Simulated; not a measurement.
Results of a calculation; reference values are marked as such.
All-electron atom: Fm+ in [Rn] 5f12 7s1.

Code: a radial shooting solver on a logarithmic mesh with Libxc functionals. Model: scalar-relativistic Kohn-Sham, r2SCAN, spin-unpolarised, spherical densities, finite nucleus; meta-GGA in the generalised Kohn-Sham scheme; Fermi nuclear charge, rms radius 5.89 fm (estimated from 0.836 A^(1/3) + 0.57 fm); hard spherical wall at 3 bohr.

Energy parts (hartree):
| part | energy |
|---|---|
| total | -34694.7283 |
| kinetic | 42405.7044 |
| electron-nucleus | -89339.2866 |
| Hartree | 12790.1169 |
| exchange-correlation | -551.2629 |

Orbitals (lengths in bohr, moments of r in powers of bohr; <r^-3> diverges for s and p1/2; r(90%) holds 90 % of the orbital's charge):
orbital	occ.	eigenvalue (hartree)	<1/r>	<r^-3>	r(90%)
1s	2	-5244.240	143.7	-	0.0225
2s	2	-1014.588	33.97	-	0.0790
2p	6	-815.3852	26.92	68370	0.0789
3s	2	-263.1953	12.41	-	0.191
3p	6	-208.7863	10.46	17180	0.204
3d	10	-167.4105	9.591	1749	0.193
4s	2	-70.28804	5.435	-	0.399
4p	6	-52.53269	4.673	4722	0.439
4d	10	-36.68639	4.211	446.0	0.464
4f	14	-20.68493	3.867	102.6	0.467
5s	2	-15.95921	2.500	-	0.801
5p	6	-10.30745	2.126	1199	0.916
5d	10	-4.88440	1.785	95.31	1.08
6s	2	-2.09313	1.046	-	1.80
6p	6	-0.79020	0.8361	187.0	2.13
5f	12	0.01529	1.222	11.39	1.71
6d	0	0.49201	0.6970	14.05	2.37
7s	1	0.98252	0.7286	-	2.52
7p	0	1.96792	0.7658	212.6	2.57
6f	0	1.99536	0.7659	5.889	2.51

The highest occupied level is 7s at 26.736 eV. The configuration is held as typed, so some empty levels lie below it. The electron density at the nucleus is 1.368e+07 e/bohr^3 (large components only). The pressure on the wall is 941 GPa. The density falls to 0.001 e/bohr^3 at r = 2.88 bohr.

The run behind this needed 0.18 s of wall time on one thread (processor not recorded).
